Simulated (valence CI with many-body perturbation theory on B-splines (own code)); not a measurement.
## E1 line list for Th59+

Calculated by relativistic CI+MBPT: three valence electrons over a frozen Dirac-Fock core [Ar] 3d10, radial functions for each j: 11 s, 11 p, 9 d, 7 f, 5 g, 2 h, 1 i, with the one-electron correlation potential Σ1 (screened to all orders), the two-electron term Σ2, the three-electron term Σ3, Breit, model QED; selected single and double excitations, second order for the rest (own B-spline code, finite nucleus).

The last digits are not significant, and no measured levels were compared; by estimate large intervals hold to a few tenths of a per cent, small ones and those within an open d or f shell to about a per cent.

Lines 201 to 250 of 281 in falling wavelength, among levels below 84.295 Ry, chosen from the strongest by gf and those to the six lowest levels. Wavelengths and rates use the calculated energies. Electric multipoles are in the length gauge, E1 and E2 with the static RPA response of the core. Weak lines are less certain than strong ones. Lines between different terms over intervals too small for the method are left out, as are lines whose strength nearly cancels. The highest levels of a list are the least certain.

Levels are named by their leading jj configuration (3d3/2^4 stands for four electrons in 3d with j = 3/2), which in mixed levels can hold well under half, so a name can repeat and another be missing. Letters in brackets count levels of one name in rising energy.

```
λ vac (Å)                          Upper                       Lower   A (s⁻¹)  log gf  Branch %
    24.85             (4s 4d3/2^2) J=1/2      (4s 4p1/2 4d3/2) J=1/2  2.98e+12   -0.26      36.4
    24.83             (4s 4d3/2^2) J=3/2      (4s 4p1/2 4d3/2) J=5/2  2.94e+11   -0.96       3.9
    24.83  (4p1/2 4p3/2 4d3/2) J=5/2 [b]       (4p1/2^2 4p3/2) J=3/2  3.57e+12    0.30      54.6
    24.83         (4s 4p1/2 4d3/2) J=1/2          (4s 4p1/2^2) J=1/2  4.91e+12   -0.04      98.3
    24.80  (4p1/2 4p3/2 4d3/2) J=1/2 [b]       (4p1/2^2 4p3/2) J=3/2  4.29e+12   -0.10      69.9
    24.74             (4s^2 4d3/2) J=3/2          (4s^2 4p1/2) J=1/2  5.14e+12    0.28      99.6
    24.73     (4s 4p3/2 4d3/2) J=3/2 [a]  (4s 4p1/2 4p3/2) J=3/2 [a]  3.13e+12    0.06      78.9
    24.72     (4s 4p3/2 4d3/2) J=1/2 [a]  (4s 4p1/2 4p3/2) J=3/2 [a]  3.43e+12   -0.20      95.6
    24.72     (4s 4p3/2 4d3/2) J=1/2 [b]      (4s 4p1/2 4p3/2) J=1/2  3.84e+12   -0.15      48.1
    24.71     (4s 4p3/2 4d3/2) J=5/2 [a]  (4s 4p1/2 4p3/2) J=3/2 [a]  1.70e+12   -0.03      37.6
    24.69     (4s 4p1/2 4d3/2) J=3/2 [b]          (4s 4p1/2^2) J=1/2  5.65e+12    0.31      98.7
    24.62     (4s 4p3/2 4d3/2) J=5/2 [b]  (4s 4p1/2 4p3/2) J=3/2 [b]  2.98e+12    0.21      36.5
    24.60     (4s 4p3/2 4d3/2) J=1/2 [b]  (4s 4p1/2 4p3/2) J=3/2 [b]  2.60e+11   -1.33       3.3
    24.42             (4s 4d3/2^2) J=5/2      (4s 4p1/2 4d3/2) J=5/2  3.64e+12    0.29      42.1
    24.31             (4s 4d3/2^2) J=3/2  (4s 4p1/2 4d3/2) J=3/2 [a]  3.58e+12    0.10      47.3
    24.27     (4s 4p3/2 4d3/2) J=3/2 [b]      (4s 4p1/2 4p3/2) J=5/2  1.07e+10   -2.42       0.2
    23.89     (4s 4p3/2 4d3/2) J=5/2 [b]      (4s 4p1/2 4p3/2) J=5/2  1.00e+11   -1.29       1.2
    23.73     (4s 4p3/2 4d3/2) J=3/2 [b]  (4s 4p1/2 4p3/2) J=3/2 [a]  3.18e+10   -1.97       0.5
    23.36     (4s 4p3/2 4d3/2) J=5/2 [b]  (4s 4p1/2 4p3/2) J=3/2 [a]  2.69e+09   -2.88       0.0
    23.35     (4s 4p3/2 4d3/2) J=1/2 [b]  (4s 4p1/2 4p3/2) J=3/2 [a]  7.40e+06   -5.92       0.0
    23.27     (4s 4p3/2 4d5/2) J=5/2 [a]  (4s 4p1/2 4p3/2) J=3/2 [b]  2.02e+10   -2.01       1.7
    22.91     (4s 4p3/2 4d5/2) J=3/2 [a]  (4s 4p1/2 4p3/2) J=3/2 [b]  1.11e+11   -1.46       8.7
    22.61     (4s 4p3/2 4d5/2) J=5/2 [a]      (4s 4p1/2 4p3/2) J=5/2  4.26e+10   -1.71       3.5
    22.31     (4s 4p3/2 4d5/2) J=7/2 [a]      (4s 4p1/2 4p3/2) J=5/2  1.95e+11   -0.93      15.5
    22.29         (4s 4p3/2 4d5/2) J=1/2  (4s 4p1/2 4p3/2) J=3/2 [b]  9.37e+10   -1.86       7.6
    22.27     (4s 4p3/2 4d5/2) J=3/2 [a]      (4s 4p1/2 4p3/2) J=5/2  9.77e+08   -3.54       0.1
    22.20         (4s 4p1/2 4d5/2) J=3/2          (4s 4p1/2^2) J=1/2  2.86e+11   -1.07      25.3
    22.14     (4s 4p3/2 4d5/2) J=5/2 [a]  (4s 4p1/2 4p3/2) J=3/2 [a]  4.79e+08   -3.67       0.0
    22.08     (4s 4p3/2 4d5/2) J=3/2 [b]  (4s 4p1/2 4p3/2) J=3/2 [b]  1.34e+08   -4.41       0.0
    22.08          (4p1/2^2 4d5/2) J=5/2          (4s^2 4p3/2) J=3/2  3.99e+07   -4.76       0.0
    21.91     (4s 4p3/2 4d5/2) J=5/2 [b]  (4s 4p1/2 4p3/2) J=3/2 [b]  2.59e+10   -1.95       0.6
    21.89     (4s 4p3/2 4d5/2) J=7/2 [b]      (4s 4p1/2 4p3/2) J=5/2  4.28e+09   -2.61       0.1
    21.82     (4s 4p3/2 4d5/2) J=3/2 [a]  (4s 4p1/2 4p3/2) J=3/2 [a]  3.12e+10   -2.05       2.4
    21.49     (4s 4p3/2 4d5/2) J=3/2 [b]      (4s 4p1/2 4p3/2) J=5/2  2.13e+10   -2.23       0.5
    21.33     (4s 4p3/2 4d5/2) J=5/2 [b]      (4s 4p1/2 4p3/2) J=5/2  3.23e+10   -1.88       0.7
    21.25         (4s 4p3/2 4d5/2) J=1/2  (4s 4p1/2 4p3/2) J=3/2 [a]  4.13e+09   -3.25       0.3
    21.06     (4s 4p3/2 4d5/2) J=3/2 [b]  (4s 4p1/2 4p3/2) J=3/2 [a]  6.61e+09   -2.75       0.2
    20.91     (4s 4p3/2 4d5/2) J=5/2 [b]  (4s 4p1/2 4p3/2) J=3/2 [a]  2.58e+10   -1.99       0.6
    19.81     (4s 4p1/2 4f5/2) J=5/2 [a]          (4s^2 4p3/2) J=3/2  9.01e+07   -4.50       0.0
    19.46          (4p1/2^2 4f5/2) J=5/2  (4s 4p1/2 4p3/2) J=3/2 [b]  1.60e+09   -3.26       0.2
    19.36     (4s 4p1/2 4f5/2) J=5/2 [b]          (4s^2 4p3/2) J=3/2  8.73e+08   -3.53       0.1
    19.33         (4s 4p1/2 4f5/2) J=3/2          (4s^2 4p3/2) J=3/2  2.39e+09   -3.27       0.3
    19.00          (4p1/2^2 4f5/2) J=5/2      (4s 4p1/2 4p3/2) J=5/2  1.02e+09   -3.48       0.1
    18.78         (4s 4p1/2 4f7/2) J=5/2          (4s^2 4p3/2) J=3/2  3.33e+08   -3.98       0.1
    18.66          (4p1/2^2 4f5/2) J=5/2  (4s 4p1/2 4p3/2) J=3/2 [a]  5.93e+07   -4.73       0.0
    18.44          (4p1/2^2 4f7/2) J=7/2      (4s 4p1/2 4p3/2) J=5/2  5.88e+08   -3.62       0.1
    17.59          (4p1/2 4p3/2^2) J=3/2          (4s 4p1/2^2) J=1/2  1.23e+09   -3.64       0.0
    17.48                (4p3/2^3) J=3/2  (4s 4p1/2 4p3/2) J=3/2 [b]  7.12e+08   -3.88       0.0
    17.40             (4s 4p3/2^2) J=1/2          (4s^2 4p1/2) J=1/2  8.53e+09   -3.11       0.3
    17.30          (4p1/2 4p3/2^2) J=1/2          (4s 4p1/2^2) J=1/2  7.38e+09   -3.18       0.2
```

The calculation behind this took 2.5 min (wall time) on one thread of Intel Xeon Platinum 8259CL (Skylake/Cascade Lake). The host was shared, so the time is rough.
